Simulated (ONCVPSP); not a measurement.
## Pseudopotential generation for Po (Z = 84): ONCV, PBE, fully relativistic.

- Element: Po (Z = 84)
- Generator: ONCVPSP 4.0.1
- Type: optimised norm-conserving Vanderbilt (ONCV)
- Functional: PBE
- Relativity: fully relativistic
- Frozen core: [Xe] 4f14
- Valence charge: 16
- Reference configuration: 5d10 6s2 6p3 (charge +1)
- Partial waves: 6s: rc 1.65 bohr, ncon 4, nbas 8, qcut 4.1 1/bohr, 2 projectors, debl 1.1 Ha; 6p: rc 2.40 bohr, ncon 4, nbas 8, qcut 3.1 1/bohr, 2 projectors, debl 2 Ha; 5d: rc 1.45 bohr, ncon 5, nbas 10, qcut 10.3 1/bohr, 2 projectors, debl 1.3 Ha
- Local potential: polynomial inside 1.20 bohr (lpopt 5, dvloc0 0 Ha)
- Core correction: Teter function, fcfact 5.5, rcfact 1.45

Open shells are filled in proportion to 2j + 1.

All-electron outer shells of the reference configuration (PBE, scalar-relativistic, ld1.x):

| shell | level (eV) | outermost node (bohr) | outermost maximum (bohr) |
| --- | --- | --- | --- |
| 5s | -180.49 | 0.43 | 0.76 |
| 5p | -114.76 | 0.47 | 0.83 |
| 5d | -41.77 | 0.50 | 0.99 |
| 6s | -24.98 | 0.96 | 1.77 |
| 6p | -12.97 | 1.10 | 2.24 |

**Question.** Does this generation succeed?

**Answer.** No. ONCVPSP 4.0.1 stopped with "ERROR pspot: first pseudo wave function has node, program will stop": the optimised pseudo-wave of the first projector has a node, so the radial equation cannot be inverted for a potential. It happened in the s channel.

Timing: the ONCVPSP run behind this lasted 0.4 s of wall time on one thread (processor not recorded).
